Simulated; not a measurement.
Reactions of C3H8FN, SMILES `CNC(C)F`.

Computed with an electronic-structure code on PBE0-D4/def2-TZVP structures; ΔE is electronic, products minus reactants. CCSD(T)/CBS adds triple-zeta CCSD(T) − MP2 to the extrapolated MP2 energy (def2 sets, frozen cores). This one scheme is used for every species. Functionals use def2-TZVPP. One conformer a species, not always the lowest.

| reaction | ωB97X-V (kJ/mol) | CCSD(T)/CBS(def2) (kJ/mol) |
| --- | --- | --- |
| `CNC(C)F` + `[NH2][Al]([NH2])[OH]` → `C[O][Al]([NH2])[NH2]` + `CC(N)F` | 29 | 34 |
| `CNC(C)F` + H₂O → `CNC(C)O` + H–F | 28 | 21 |
| `CNC(C)F` + `CB(C)N` → `CNB(C)C` + `CC(N)F` | 8 | 7 |
| `CNC(C)F` + `[SiH3]S` → `CS[SiH3]` + `CNCF` | 33 | 33 |
| `CNC(C)F` + acetylene → `C#CC(C)F` + CH₃NH₂ | 13 | 12 |
| `CNC(C)F` + `B[SiH2]O` → `B[SiH2]OC` + `CNCF` | 67 | 73 |

Largest T1 diagnostic: 0.013, for `C#C`.

Wall-clock times of runs on species here: PBE0-D4/def2-TZVP vibrational analysis (15 runs), 0.8 s to 3.6 min each. They ran on 2 to 4 threads of various AMD EPYC and Arm Neoverse processors (where recorded). Some shared hosts; development build.
